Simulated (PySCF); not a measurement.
NMR data simulated for an unnamed compound:

$^{1}$H NMR (500 MHz, computed): δ 6.81 (m, 1H), 5.59 (br s, 2H), 4.93 (m, 1H), 4.64 (m, 1H), 3.35 (s, 3H), 2.11 (br s, 1H).

$^{13}$C{$^{1}$H} NMR (computed): δ 185.2 (C), 151.8 (CH), 101.3 (CH2).

Gas phase, averaged over atoms made equivalent by symmetry, fast rotation or ring inversion, non-relativistic Hamiltonian, single conformer. PBE0/pcSseg-1 with gauge-including orbitals; geometry: GFN2-xTB; PySCF 2.14.

Chemical shifts δ = σref − σ; $^{1}$H (31.72 ppm), $^{13}$C (186.93 ppm) against TMS, all at this level.

Which of these does the molecule contain: an NH or NH2 group, a Si–H bond, a benzene ring, a (CH3)2CH unit, a nitrile, a vinyl group CH=CH2?

Answers


- An NH or NH2 group: yes (δH 5.59 (br s)).
- A Si–H bond: yes (δH 3.35 (s)).
- A benzene ring: no.
- A (CH3)2CH unit: no.
- A nitrile: no.
- A vinyl group CH=CH2: yes (δC 101.3, 151.8; δH 4.93 (m), 4.64 (m), 6.81 (m)).

The data belong to SMILES C=CO[Si@](O)([SiH3])C(N)=O, C3H9NO3Si2; they needn't prove each group on their own.

Carbon signals by region: 1 in the far downfield region (above 160 ppm), 2 in the sp2 and nitrile region (100–160 ppm). Above 160 ppm: 185.2, carbonyl carbon.

OH and NH positions are those of a molecule without intermolecular hydrogen bonds; in solution they move with solvent, concentration and temperature, and exchange usually removes their couplings. Shifts are as computed. Against solution values, carbons near 30 ppm lie about +3 ppm off and those near 130 ppm about +5 ppm. Of 1211 compounds with measured shifts, 218 miss one by over three times the rms of a fit or turn the order of signals round; such compounds aren't used in these exercises. The C=O carbon of an acid or of an amide with N–H lies up to 10 ppm further downfield in solution, through hydrogen bonding that the calculation lacks. No couplings were computed; multiplicities are counted from neighbouring protons, with m where these are inequivalent, close in shift, in a saturated or five-membered ring or joined by F or P, and br s for small geminal =CH2 splittings.

The PBE0/pcSseg-1 NMR shielding run behind this (18 atoms in its input) needed 77 s on one thread of Arm Neoverse N1, with a peak memory of 0.95 GiB. The host was shared, so the time is rough.
